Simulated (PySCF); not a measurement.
Orbital gap (eV) of eight compounds of closed-shell metals: PBE beside r2SCAN, computed with PySCF for isolated molecules in the bases named; differences from unrounded values. The eight are the first of their class met in an unordered collection, after screening for sound electronic states; none was chosen by its value. Each molecule has one DFT geometry for both levels.

| molecule | basis | r2SCAN | PBE | difference |
|---|---|---|---|---|
| Zn(iPr)(OH) (C₃H₈OZn), SMILES C[CH](C)[Zn][OH] | def2-TZVP | 5.51 | 4.99 | -0.52 |
| Ga(Cl)(Me)(OH) (CH₄ClGaO), SMILES [CH3][Ga]([OH])[Cl] | def2-TZVP | 6.44 | 5.82 | -0.62 |
| Al(F)(Cl)2(OH2) (AlCl2FH2O), SMILES O.[F][Al]([Cl])[Cl] (of its parts, which are bonded in the computed structure), neutral, multiplicity 1 | def2-TZVP | 6.72 | 5.67 | -1.05 |
| Al(H)3(HNMe2) (C2H10AlN), SMILES CNC.[AlH3] (of its parts, which are bonded in the computed structure), neutral, multiplicity 1 | def2-TZVP | 6.26 | 5.42 | -0.84 |
| Ga(F)3(NH3) (F₃GaH₃N), SMILES N.[F][Ga]([F])[F] (of its parts, which are bonded in the computed structure), neutral, multiplicity 1 | def2-TZVP | 7.72 | 6.60 | -1.12 |
| C2H8AlFSi, SMILES [Al]([CH3])([SiH2]F)[CH3] | def2-TZVP | 4.25 | 3.77 | -0.48 |
| Ga(Cl)3(SH2) (Cl3GaH2S), SMILES S.[Cl][Ga]([Cl])[Cl] (of its parts, which are bonded in the computed structure), neutral, multiplicity 1 | def2-TZVP | 5.93 | 5.31 | -0.62 |
| CH₅GaO₃, SMILES C[O][Ga]([OH])[OH] | def2-TZVP | 5.29 | 4.60 | -0.70 |

PBE lies below r2SCAN in 8 and above it in 0 of the eight; the mean signed difference is -0.74 and the largest -1.12 eV.
